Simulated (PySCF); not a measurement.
Relaxation of singlet RaH₂

All numbers come from PBE0/[Ra cc-pVTZ-X2C, H x2c-TZVPall], spin-free X2C, density fitting, no spin–orbit coupling, PySCF. A (50,194) grid was used.

A hand-made linear start, of D∞h symmetry, held to at least that symmetry:

Coordinates in bohr (charge 0 multiplicity 1):
```
Ra    0.0000    0.0000    0.0000
H     0.0000    0.0000    4.4031
H     0.0000    0.0000   -4.4031
```

Optimiser trace:
| step | E − E(last) (kJ/mol) | largest gradient (Eh/bohr) |
| --- | --- | --- |
| 0 | 12.68 | 0.01708 |
| 1 | 6.03 | 0.01129 |
| 2 | 0.29 | 0.00228 |
| 3 | 0.01 | 0.00031 |
| 4 | 0.00 | 0.00001 |

It ends at D∞h with Ra–H 2.490 Å (×2); H–Ra–H 180.0°. A frequency run shows 2 imaginary modes (one degenerate set), down to 366i cm⁻¹, so it is a higher-order saddle point. Other isomers or separated fragments may lie lower.

With an element this heavy the missing spin–orbit coupling can shift these numbers.

The relaxation took roughly 80 core-seconds on a shared host.
